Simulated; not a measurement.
Q: Neutral livermorium, 116 electrons, occupied as [Rn] 5f14 6d9.75 7s2 7p4 7d0.25 (fractional occupations, a model configuration). All-electron calculation, Dirac Kohn-Sham, PBEsol, spin-unpolarised, spherical densities, finite nucleus; open shells fill j = l - 1/2 first; Fermi nuclear charge, rms radius 6.12 fm (estimated from 0.836 A^(1/3) + 0.57 fm). Program: a radial shooting solver on a logarithmic mesh with Libxc functionals. Some entries of the table are withheld. Estimate them.

orbital  occ.  eigenvalue (eV)  <r> (bohr)
1s1/2       2        -210917.1    0.009157
2s1/2       2        -43637.86     0.03749
2p1/2       2        -42714.06         (1)
2p3/2       4        -29402.93         (2)
3s1/2       2        -11798.36      0.1001
3p1/2       2        -11306.69     0.09194
3p3/2       4        -8067.973      0.1172
3d3/2       4              (3)     0.09964
3d5/2       6              (4)      0.1063
4s1/2       2        -3437.915      0.2148
4p1/2       2        -3187.882      0.2096
4p3/2       4        -2253.986      0.2553
4d3/2       4        -1857.173      0.2462
4d5/2       6        -1712.728      0.2580
4f5/2       6        -1193.373      0.2369
4f7/2       8        -1150.369      0.2423
5s1/2       2        -930.6320      0.4224
5p1/2       2        -815.2563      0.4270
5p3/2       4        -540.4068      0.5147
5d3/2       4        -370.3911         (5)
5d5/2       6        -332.5644         (6)
6s1/2       2        -189.7848      0.8445
6p1/2       2              (7)      0.8901
5f5/2       6        -129.5670      0.6346
5f7/2       8        -121.0327      0.6495
6p3/2       4              (8)       1.107
6d3/2       4         -30.3223       1.358
6d5/2    5.75         -24.7108       1.452
7s1/2       2         -22.0859         (9)
7p1/2       2         -11.5475       2.327
7p3/2       2          -4.9639       3.279
7d3/2    0.25             (10)       20.81

A: 
(1) 2p1/2 <r> (bohr): 0.02865
(2) 2p3/2 <r> (bohr): 0.04281
(3) 3d3/2 eigenvalue (eV): -7258.884
(4) 3d5/2 eigenvalue (eV): -6732.498
(5) 5d3/2 <r> (bohr): 0.5397
(6) 5d5/2 <r> (bohr): 0.5647
(7) 6p1/2 eigenvalue (eV): -145.6478
(8) 6p3/2 eigenvalue (eV): -82.7824
(9) 7s1/2 <r> (bohr): 1.967
(10) 7d3/2 eigenvalue (eV): -0.2716

Cost: the calculation behind this took 0.42 s (wall time) on one thread (processor not recorded).
